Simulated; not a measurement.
Starting geometry of a relaxation: Se2F2, start arrangement: trans-bent; pre-relaxed with B3LYP (VWN5)-D3(BJ)/def2-TZVP. The geometry shown is the pre-relaxed one.

```xyz
4

Se     0.2807     0.0000    -1.1814
Se    -0.2807     0.0000     1.1814
F     -1.4235     0.0000    -1.6657
F      1.4235     0.0000     1.6657
```
Charge 0, spin multiplicity 1.

Q: Describe the outcome of relaxing it with frozen-core MP2/def2-TZVP, restricted.

A: After 5 energy evaluations the energy has fallen by 0.60 kcal/mol and the network of the start is kept, and the end is a trans-bent chain F–Se–Se–F. The end point (C2h): first-order saddle, 124i cm⁻¹. The lowest imaginary mode moves mainly F4, F3. The symmetry of the start probably held the run here.
Followed downhill from there, the structure relaxes by a further 23.4 kcal/mol and now the bonds are those of the previous point: a twisted (dihedral 89°) chain F–Se–Se–F (now against before: Se–Se 2.18 against 2.37 Å; sorted bond angles differing by up to 13°; F–Se–Se–F torsions 89° against 180°). The end point (C2): minimum.

Final geometry:
```xyz
4

Se     0.0167     0.5360    -1.0884
Se    -0.0167     0.5360     1.0884
F     -1.1704    -0.6879    -1.5589
F      1.1704    -0.6879     1.5589
```

Bonds are judged by distance (1.2 times the sum of covalent radii, 1.32 for bridging hydrogen, 1.5 where pieces are held stiffly; atoms across a flat four-ring of two O, N, S or halogen bridges, and doubly bridged s-block atoms, are not joined).
